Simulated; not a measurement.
Reactions of `[SiH3][AlH][SH]`.

Isolated molecules relaxed with PBE0-D4/def2-TZVP; ΔE leaves out vibrations. CBS: MP2 limit from def2 TZ/QZ plus the TZ coupled-cluster correction, frozen cores. This one scheme is used for every species. For Se outer-core shells are correlated without core-valence functions, which leaves a few kJ/mol of doubt a bond. Scalar relativity is left out up to krypton. Each species was taken in one conformer, which may not be the lowest. Close contacts that the SMILES don't draw, and that count in the energies: H···Al 1.94 Å in `CB[Se][AlH][SH]`; H···Al 2.01 Å in `[AlH2][S][AlH][SiH3]`.

```tsv
reaction	MP2/CBS(def2) (kcal/mol)	CCSD(T)/CBS(def2) (kcal/mol)
`[SiH3][AlH][SH]` + `COB(O)O` → `COB(O)O[SiH3]` + `[AlH2][SH]`	-18.1	-16.2
`[SiH3][AlH][SH]` + `BNCC=C` → `BN([SiH3])CC=C` + `[AlH2][SH]`	-9.1	-6.4
`[SiH3][AlH][SH]` + `F[SiH2]N[SiH3]` → `F[SiH2]N([SiH3])[SiH3]` + `[AlH2][SH]`	-13.2	-10.8
`[SiH3][AlH][SH]` + H₂O → `[OH][AlH][SH]` + SiH₄	-32.8	-30.6
`[SiH3][AlH][SH]` + `CB[Se]CF` → `CB[Se][AlH][SH]` + `FC[SiH3]`	-35.3	-32.0
`[SiH3][AlH][SH]` + `NCF` → `FC[NH][AlH][SH]` + SiH₄	-21.3	-19.1
`[SiH3][AlH][SH]` + `[AlH2][SH]` → `[AlH2][S][AlH][SiH3]` + H₂S	-2.8	-2.2
`[SiH3][AlH][SH]` + `[SiH3]S` → `[SiH3][S][AlH][SH]` + SiH₄	-31.1	-28.0
`[SiH3][AlH][SH]` + CH₃OH → `C[O][AlH][SH]` + SiH₄	-33.1	-30.6
`[SiH3][AlH][SH]` + `N=C(N)[SeH]` → `N=C(N)[Se][SiH3]` + `[AlH2][SH]`	-16.1	-13.2
```

Largest T1 diagnostic: 0.013, for `[AlH2][S][AlH][SiH3]`.

Wall-clock times of runs on species here (3 to 16 atoms): PBE0-D4/def2-TZVP relaxation (24 runs), 0.6 s to 3.5 min each on 2 to 4 threads, plus one NVIDIA H100 GPU for 2 of the runs; PBE0-D4/def2-TZVP vibrational analysis (19 runs), 0.8 s to 4.4 min each on 2 to 4 threads, plus one NVIDIA H100 GPU for one of the runs. They ran on various AMD EPYC, Arm Neoverse and Intel Xeon processors (where recorded). Some hosts and some GPUs were shared with other jobs. The program was a development build.
